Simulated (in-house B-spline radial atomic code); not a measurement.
Orbital energies and mean radii along the 39-electron series, configuration 1s2 2s2 2p6 3s2 3p6 3d10 4s2 4p6 4d3/2(3). The effective charge is n√(-2ε), a non-relativistic measure. Computed with a radial B-spline atomic code at the basis-set limit: Dirac-Hartree-Fock, jj configuration that fills j = l - 1/2 first, finite nuclei.

For ions that NIST doesn't list, the configuration is carried over from the isoelectronic series.

| ion | Z | energy of 4s1/2 (Eh) | mean radius of 4s1/2 (bohr) | energy of 3d5/2 (Eh) | mean radius of 3d5/2 (bohr) | effective charge of 4s1/2 |
| --- | --- | --- | --- | --- | --- | --- |
| Pa52+ | 91 | -136.86 | 0.29953 | -224.93 | 0.13961 | 66.177 |
| U53+ | 92 | -141.71 | 0.29453 | -232.09 | 0.13773 | 67.34 |
| Np54+ | 93 | -146.68 | 0.28964 | -239.35 | 0.1359 | 68.51 |
| Pu55+ | 94 | -151.74 | 0.28487 | -246.72 | 0.13412 | 69.683 |
| Am56+ | 95 | -156.92 | 0.28022 | -254.21 | 0.13238 | 70.862 |
| Cm57+ | 96 | -162.21 | 0.27566 | -261.8 | 0.13069 | 72.047 |
| Bk58+ | 97 | ? | ? | ? | ? | ? |
| Cf59+ | 98 | -173.14 | 0.26686 | -277.32 | 0.12742 | 74.433 |
| Es60+ | 99 | -178.77 | 0.26261 | -285.24 | 0.12585 | 75.635 |
| Fm61+ | 100 | -184.53 | 0.25844 | -293.27 | 0.12431 | 76.843 |
| Md62+ | 101 | -190.41 | 0.25436 | -301.42 | 0.12281 | 78.058 |
| No63+ | 102 | -196.41 | 0.25036 | -309.67 | 0.12135 | 79.28 |
| Lr64+ | 103 | -202.55 | 0.24645 | -318.04 | 0.11992 | 80.508 |
| Rf65+ | 104 | -208.81 | 0.2426 | -326.51 | 0.11852 | 81.743 |
| Db66+ | 105 | -215.21 | 0.23883 | -335.09 | 0.11715 | 82.987 |
| Sg67+ | 106 | -221.75 | 0.23513 | -343.79 | 0.11581 | 84.238 |
| Bh68+ | 107 | -228.43 | 0.2315 | -352.59 | 0.11451 | 85.497 |
| Hs69+ | 108 | ? | ? | ? | ? | ? |
| Mt70+ | 109 | ? | ? | ? | ? | ? |
| Ds71+ | 110 | -249.34 | 0.22098 | -379.65 | 0.11075 | 89.325 |
| Rg72+ | 111 | -256.62 | 0.21759 | -388.89 | 0.10955 | 90.62 |

**Question.** Fill in the row of Bk58+.

**Answer.** energy of 4s1/2 (Eh): -167.62; mean radius of 4s1/2 (bohr): 0.27121; energy of 3d5/2 (Eh): -269.5; mean radius of 3d5/2 (bohr): 0.12904; effective charge of 4s1/2: 73.238.

**Question.** Fill in the row of Hs69+.

**Answer.** energy of 4s1/2 (Eh): -235.26; mean radius of 4s1/2 (bohr): 0.22793; energy of 3d5/2 (Eh): -361.5; mean radius of 3d5/2 (bohr): 0.11323; effective charge of 4s1/2: 86.765.

**Question.** Fill in the row of Mt70+.

**Answer.** energy of 4s1/2 (Eh): -242.22; mean radius of 4s1/2 (bohr): 0.22443; energy of 3d5/2 (Eh): -370.52; mean radius of 3d5/2 (bohr): 0.11197; effective charge of 4s1/2: 88.04.

**Question.** How does the screening of 4s1/2 change?

**Answer.** Z less the effective charge goes from 24.82 at Z = 91 to 20.38 at Z = 111; as the effective charge is taken from the energy by the non-relativistic formula, relativistic binding enters this too.

Timing: 21 timed runs behind this took 0.33 to 0.55 s of wall time each (median 0.51 s), on one thread (processor not recorded).
